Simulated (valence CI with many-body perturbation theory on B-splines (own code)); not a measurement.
# Rn⁸⁰⁺: calculated level list

Computed by relativistic CI+MBPT: four valence electrons over a frozen Dirac-Fock core [He], radial functions for each j: 11 s, 11 p, 10 d, 8 f, 5 g, 2 h, with the one-electron correlation potential Σ1, the two-electron term Σ2, the three-electron term Σ3, Breit, model QED; selected CI, second order for the rest, scaled by the run's own slope (own B-spline code, finite nucleus).

No measured spectrum was set against this ion. As an estimate, large intervals hold to a few tenths of a per cent, small ones and those within an open d or f shell to about a per cent. Among the levels kept, up to 1100 cm⁻¹ of a level comes from second order outside the variational space, and about a tenth of that is noise between levels of different J, which matters for small intervals.

Levels 46 to 90 of 181, with energies above the lowest level, (2s^2 2p1/2^2) J=0. "Leading %" is the weight of the configuration and term that name the level; weights of strongly mixed levels are sums over their largest components and can fall short. In the jj column 3d3/2^4 stands for four electrons in 3d with j = 3/2. Lifetimes count E1, E2, E3, M1 and M2 decay at the calculated energies, and are blank where another channel may lead or the interval is too uncertain; long ones can be off by a factor of two.

```tsv
No.	Configuration	Term	J	E (× 10³ cm⁻¹)	Leading %	g	Lifetime	Leading jj
46	2s 2p2 3s	3P	1	146730	64	1.525	1.48 fs	2s 2p1/2 2p3/2 3s (99 %)
47	2s 2p2 3s	3D	3	146780	65	1.398	2.74 fs	2s 2p1/2 2p3/2 3s (100 %)
48	2s 2p2 3s	3P	2	147050	37	1.186	1.52 fs	2s 2p1/2 2p3/2 3s (100 %)
49	2s 2p2 3p	5P°	1	147390	39	1.839	2.71 fs	2s 2p1/2 2p3/2 3p1/2 (100 %)
50	2s 2p2 3p	5D°	2	147490	45	1.306	1.46 fs	2s 2p1/2 2p3/2 3p1/2 (100 %)
51	2s 2p2 3s	3P	0	147610	100		1.30 fs	2s 2p1/2 2p3/2 3s (100 %)
52	2s 2p2 3s	3D	1	147620	48	0.813	1.34 fs	2s 2p1/2 2p3/2 3s (100 %)
53	2s 2p2 3s	3P	1	147700	74	1.500	2.94 fs	2s 2p1/2 2p3/2 3s (100 %)
54	2s 2p2 3s	1D	2	147710	39	1.182	2.56 fs	2s 2p1/2 2p3/2 3s (100 %)
55	2s 2p2 3p	3D°	3	147740	32	1.178	1.02 fs	2s 2p1/2 2p3/2 3p1/2 (100 %)
56	2s 2p2 3p	3P°	2	148180	44	1.432	1.48 fs	2s 2p1/2 2p3/2 3p1/2 (100 %)
57	2s 2p2 3p	3P°	0	148490	50		970 as	2s 2p1/2 2p3/2 3p1/2 (100 %)
58	2s 2p2 3p	3D°	1	148490	59	0.882	1.06 fs	2s 2p1/2 2p3/2 3p1/2 (100 %)
59	2s 2p2 3p	3F°	2	148510	44	0.896	1.62 fs	2s 2p1/2 2p3/2 3p1/2 (100 %)
60	2s 2p2 3p	1P°	1	149030	29	1.115	1.41 fs	2s 2p1/2 2p3/2 3p1/2 (99 %)
61	2p3 3s	3P°	2	150680	49	1.462	3.33 fs	2p1/2^2 2p3/2 3s (98 %)
62	2p3 3s	1P°	1	150780	32	1.120	1.57 fs	2p1/2^2 2p3/2 3s (98 %)
63	2p3 3p	3P	1	151580	33	1.450	614 as	2p1/2^2 2p3/2 3p1/2 (98 %)
64	2p3 3p	3D	2	151590	26	1.131	616 as	2p1/2^2 2p3/2 3p1/2 (98 %)
65	2s2 2p 3p	3D	3	152170	99	1.298	42.7 fs	2s^2 2p3/2 3p3/2 (99 %)
66	2s2 2p 3p	1P	1	152180	54	1.305	39.3 fs	2s^2 2p3/2 3p3/2 (99 %)
67	2s2 2p 3p	3P	2	152480	65	1.294	40.2 fs	2s^2 2p3/2 3p3/2 (99 %)
68	2s2 2p 3p	1S	0	152760	66		32.2 fs	2s^2 2p3/2 3p3/2 (99 %)
69	2s2 2p 3d	3D°	2	153050	51	1.019	311 as	2s^2 2p3/2 3d3/2 (98 %)
70	2s2 2p 3d	3F°	3	153120	53	1.043	338 as	2s^2 2p3/2 3d3/2 (98 %)
71	2s2 2p 3d	3P°	1	153170	55	1.046	268 as	2s^2 2p3/2 3d3/2 (99 %)
72	2s2 2p 3d	3P°	0	153230	99		342 as	2s^2 2p3/2 3d3/2 (99 %)
73	2s 2p2 3p	5D°	3	154280	50	1.470	14.1 fs	2s 2p1/2 2p3/2 3p3/2 (100 %)
74	2s 2p2 3p	3P°	1	154390	28	1.550	1.71 fs	2s 2p1/2 2p3/2 3p3/2 (100 %)
75	2s 2p2 3p	3D°	2	154530	44	1.379	1.75 fs	2s 2p1/2 2p3/2 3p3/2 (96 %)
76	2s2 2p 3d	3F°	4	154540	40	1.263	131 fs	2s 2p1/2 2p3/2 3p3/2 (60 %)
77	2s 2p2 3p	3P°	0	154690	78		1.11 fs	2s 2p1/2 2p3/2 3p3/2 (100 %)
78	2s2 2p 3d	3F°	4	154730	59	1.250	143 fs	2s^2 2p3/2 3d5/2 (59 %)
79	2s 2p2 3p	3P°	2	154750	27	1.326	848 as	2s 2p1/2 2p3/2 3p3/2 (57 %)
80	2s2 2p 3d	1D°	2	154810	24	1.254	697 as	2s^2 2p3/2 3d5/2 (52 %)
81	2s 2p2 3p	3D°	3	154850	27	1.247	482 as	2s 2p1/2 2p3/2 3p3/2 (63 %)
82	2s 2p2 3p	1P°	1	154920	42	1.085	998 as	2s 2p1/2 2p3/2 3p3/2 (97 %)
83	2s2 2p 3d	3D°	3	154960	40	1.205	319 as	2s^2 2p3/2 3d5/2 (60 %)
84	2s2 2p 3d	1P°	1	155060	58	1.099	323 as	2s^2 2p3/2 3d5/2 (95 %)
85	2s 2p2 3d	5F	2	155090	44	1.131	1.00 fs	2s 2p1/2 2p3/2 3d3/2 (100 %)
86	2s 2p2 3d	5D	1	155130	46	1.135	1.22 fs	2s 2p1/2 2p3/2 3d3/2 (100 %)
87	2s 2p2 3d	5D	0	155160	81		4.06 fs	2s 2p1/2 2p3/2 3d3/2 (100 %)
88	2s 2p2 3d	5F	3	155180	46	1.130	1.09 fs	2s 2p1/2 2p3/2 3d3/2 (99 %)
89	2s 2p2 3p	3D°	2	155450	37	1.338	1.71 fs	2s 2p1/2 2p3/2 3p3/2 (100 %)
90	2s 2p2 3d	3G	4	155460	34	1.106	9.44 fs	2s 2p1/2 2p3/2 3d3/2 (99 %)
```

Run time: the run behind this took 1.8 min of wall time on one thread of Arm Neoverse V1. The host was shared, so the time is rough.
